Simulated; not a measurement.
Results of a calculation; reference values are marked as such.
Tb4+, 61 electrons, occupied as [Xe] 4f7.

Code: a radial shooting solver on a logarithmic mesh with Libxc functionals. Model: scalar-relativistic Kohn-Sham, PBEsol, spin-unpolarised, spherical densities, finite nucleus; Fermi nuclear charge, rms radius 5.06 fm.

Energy parts (hartree):
total: -11700.8901
kinetic: 12591.2572
electron-nucleus: -28479.7579
Hartree: 4437.6589
exchange-correlation: -250.0483

Orbitals (lengths in bohr, moments of r in powers of bohr):
[
 {"orbital": "1s", "occ.": "2", "eigenvalue (hartree)": "-1906.678", "<r>": "0.02151"},
 {"orbital": "2s", "occ.": "2", "eigenvalue (hartree)": "-317.7552", "<r>": "0.09153"},
 {"orbital": "2p", "occ.": "6", "eigenvalue (hartree)": "-282.6368", "<r>": "0.08090"},
 {"orbital": "3s", "occ.": "2", "eigenvalue (hartree)": "-72.07230", "<r>": "0.2395"},
 {"orbital": "3p", "occ.": "6", "eigenvalue (hartree)": "-61.23998", "<r>": "0.2382"},
 {"orbital": "3d", "occ.": "10", "eigenvalue (hartree)": "-47.10607", "<r>": "0.2166"},
 {"orbital": "4s", "occ.": "2", "eigenvalue (hartree)": "-15.86293", "<r>": "0.5402"},
 {"orbital": "4p", "occ.": "6", "eigenvalue (hartree)": "-12.28315", "<r>": "0.5715"},
 {"orbital": "4d", "occ.": "10", "eigenvalue (hartree)": "-7.36503", "<r>": "0.6183"},
 {"orbital": "4f", "occ.": "7", "eigenvalue (hartree)": "-1.99922", "<r>": "0.7806"},
 {"orbital": "5s", "occ.": "2", "eigenvalue (hartree)": "-3.42553", "<r>": "1.268"},
 {"orbital": "5p", "occ.": "6", "eigenvalue (hartree)": "-2.51034", "<r>": "1.446"}
]

The highest occupied level is 4f at -54.401 eV. The electron density at the nucleus is 7.193e+05 e/bohr^3 (large components only). Summed over all electrons, <r^2> = 31.56 bohr^2, which gives a Langevin (diamagnetic) susceptibility term of -25 x 10^-6 cm^3/mol.

Run time: the run behind this took 0.17 s of wall time on one thread (processor not recorded).
